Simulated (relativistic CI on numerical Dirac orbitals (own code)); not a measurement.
# Ra2+: what numerical and physical settings do to a radial Dirac CI calculation

Reference input:

```
atom Ra  Z=88  charge=2  electrons=86
nucleus A=226  rms_radius_fm=5.7211
hamiltonian dirac-coulomb  breit=on  qed=on  c_scale=1
orbitals kli  potential=per-configuration
slater_scale 1
correlation none
mixing on
grid step=0.0125 r_max=107.9
scf mixing=0.4 start=green max_iterations=150 tolerance=2e-08 node_fill=0.05
configurations
  [Xe] 4f14 5d10 6s2 6p6
  [Xe] 4f14 5d10 6s2 6p5 6d
  [Xe] 4f14 5d10 6s2 6p5 6f
  [Xe] 4f14 5d10 6s2 6p4 6d2
  [Xe] 4f14 5d10 6s2 6p5 7s
end
```

Computed lowest total energy -24973.18734 Ha, first excitation 123359.0 cm⁻¹, 66 SCF steps. Runs with settings changed; * marks those that are bad on purpose (the QED terms keep the true α when c is scaled):

```tsv
Changed	Outcome	Lowest level	ΔE (Ha)	First excitation (cm⁻¹)	SCF steps	Message
node fill of the KLI weights 0.5	converged	6p⁶ ¹S0	0.0654	122341.2	67	
start potential thomas-fermi, Breit term off	converged	6p⁶ ¹S0	-31.9	123427.2	63	
Breit term off	converged	6p⁶ ¹S0	-31.9	123427.2	66	
SCF tolerance 0.0001	converged	6p⁶ ¹S0	-3.33e-06	123359.8	44	
speed of light × 0.05 *	not converged				1	SCF of 1s2 2s2 2p6 3s2 3p6 3d10 4s2 4p6 4d10 4f14 5s2 5p6 5d10 6s2 6p6 stopped: an orbital could not be found
Slater scale 2 *	converged	6p⁶ ¹S0	-0.0833	130340.4	66
```

With so few configurations and no correlation, terms lie too far apart (by 10 to 50 % near neutrality), their order can be wrong, and levels of other configurations are missing.
